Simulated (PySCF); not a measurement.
GeI, charge +1, singlet, geometry from GFN2-xTB (a state made from the parent by changing its charge) (core potentials on I); DF-CAMB3LYP/def2-TZVP run with PySCF.

Input for PySCF:
```python
from pyscf import gto, scf, dft

mol = gto.M(
    atom='''
Ge   -0.000000   -0.000000   -1.525124
I     0.000000    0.000000    0.920829
''',
    basis='def2-tzvp',
    ecp={'I': 'def2-tzvp'},
    charge=1,
    spin=0,
    verbose=4,
)

mf = dft.RKS(mol)
mf.xc = 'camb3lyp'
mf.grids.prune = dft.gen_grid.treutler_prune
mf = mf.density_fit(auxbasis='def2-universal-jkfit')
mf.kernel()
```

Output, abridged:

```
PySCF version 2.14.0

[INPUT] verbose = 4
[INPUT] num. atoms = 2
[INPUT] num. electrons = 56
[INPUT] charge = 1
[INPUT] spin (= nelec alpha-beta = 2S) = 0
[INPUT] symmetry False subgroup None
[INPUT] Mole.unit = angstrom
[INPUT] Symbol           X                Y                Z      unit          X                Y                Z       unit  Magmom
[INPUT]  1 Ge     0.000000000000   0.000000000000  -1.525124000000 AA    0.000000000000   0.000000000000  -2.882066666001 Bohr   0.0
[INPUT]  2 I      0.000000000000   0.000000000000   0.920829000000 AA    0.000000000000   0.000000000000   1.740114617557 Bohr   0.0

nuclear repulsion = 173.078456019392
number of shells = 32
number of NR pGTOs = 195
number of NR cGTOs = 98
basis = def2-tzvp
ecp = {'I': 'def2-tzvp'}

******** <class 'pyscf.df.df_jk.DFRKS'> ********
method = DFRKS
initial guess = minao
damping factor = 0
level_shift factor = 0
DIIS = <class 'pyscf.scf.diis.CDIIS'>
diis_start_cycle = 1
diis_space = 8
diis_damp = 0
SCF conv_tol = 1e-09
SCF conv_tol_grad = None
SCF max_cycles = 50
direct_scf = False
XC library pyscf.dft.libxc version 7.1.2
    S. Lehtola, C. Steigemann, M. J. T. Oliveira, and M. A. L. Marques,  SoftwareX 7, 1–5 (2018)
XC functionals = camb3lyp
    T. Yanai, D. P. Tew, and N. C. Handy,  Chem. Phys. Lett. 393, 51 (2004)
radial grids:
    Treutler-Ahlrichs [JCP 102, 346 (1995); DOI:10.1063/1.469408] (M4) radial grids

becke partition: Becke, JCP 88, 2547 (1988); DOI:10.1063/1.454033
pruning grids: <function treutler_prune>
grids dens level: 3
symmetrized grids: False
atomic radii adjust function: <function treutler_atomic_radii_adjust>
small_rho_cutoff = 0
Set gradient conv threshold to 3.16228e-05
Initial guess from minao.
tot grids = 42768
******** <class 'pyscf.df.df.DF'> ********
auxbasis = def2-universal-jkfit
Create RSH-DF object <pyscf.df.df.DF object> for omega=0.33
******** <class 'pyscf.df.df.DF'> ********
auxbasis = auxmol.basis = def2-universal-jkfit
init E= -2331.94950114948
  HOMO = -0.759122730290727  LUMO = -0.452492696036618  gap/eV = 8.34383
cycle= 1 E= -2372.57635961958  delta_E= -40.6  |g|= 3.39  |ddm|= 19.1
  HOMO = -0.348322543316414  LUMO = -0.170760639093128  gap/eV = 4.83171
cycle= 2 E= -2368.77953625533  delta_E=  3.8  |g|= 4.37  |ddm|= 8.61
  HOMO = -0.453924214598729  LUMO = -0.205354758522492  gap/eV = 6.76392
cycle= 3 E= -2374.09541032103  delta_E= -5.32  |g|= 1.11  |ddm|= 5.38
  HOMO = -0.502945970779568  LUMO = -0.352154191212769  gap/eV = 4.10325
cycle= 4 E= -2374.50040591647  delta_E= -0.405  |g|= 0.621  |ddm|= 2.16
  HOMO = -0.527012043724527  LUMO = -0.31865063954517  gap/eV = 5.66980
cycle= 5 E= -2374.54688641491  delta_E= -0.0465  |g|= 0.234  |ddm|= 0.377
  HOMO = -0.560175669714601  LUMO = -0.301909811518204  gap/eV = 7.02777
cycle= 6 E= -2374.56924812252  delta_E= -0.0224  |g|= 0.0307  |ddm|= 0.312
  HOMO = -0.561225165140819  LUMO = -0.300505902614742  gap/eV = 7.09453
cycle= 7 E= -2374.56961721635  delta_E= -0.000369  |g|= 0.00981  |ddm|= 0.0587
  HOMO = -0.561046298832635  LUMO = -0.299342940036822  gap/eV = 7.12131
cycle= 8 E= -2374.56964794184  delta_E= -3.07e-05  |g|= 0.00752  |ddm|= 0.0213
  HOMO = -0.560563065056395  LUMO = -0.299785181785902  gap/eV = 7.09613
cycle= 9 E= -2374.56966378576  delta_E= -1.58e-05  |g|= 0.00281  |ddm|= 0.00732
  HOMO = -0.560378836431332  LUMO = -0.300116477746742  gap/eV = 7.08210
cycle= 10 E= -2374.56966737654  delta_E= -3.59e-06  |g|= 0.000295  |ddm|= 0.00576
  HOMO = -0.560346053971713  LUMO = -0.300079112388617  gap/eV = 7.08222
cycle= 11 E= -2374.56966747279  delta_E= -9.63e-08  |g|= 9.12e-05  |ddm|= 0.00125
  HOMO = -0.560365084915476  LUMO = -0.300076404723364  gap/eV = 7.08282
cycle= 12 E= -2374.56966747565  delta_E= -2.86e-09  |g|= 1.34e-05  |ddm|= 0.000165
  HOMO = -0.560364859010021  LUMO = -0.300075841047898  gap/eV = 7.08282
cycle= 13 E= -2374.56966747574  delta_E= -9.05e-11  |g|= 2.48e-06  |ddm|= 3.42e-05
  HOMO = -0.560363919708544  LUMO = -0.300076294288566  gap/eV = 7.08279
Extra cycle  E= -2374.56966747574  delta_E= 1.82e-12  |g|= 3.27e-06  |ddm|= 8.8e-06
converged SCF energy = -2374.56966747574
```
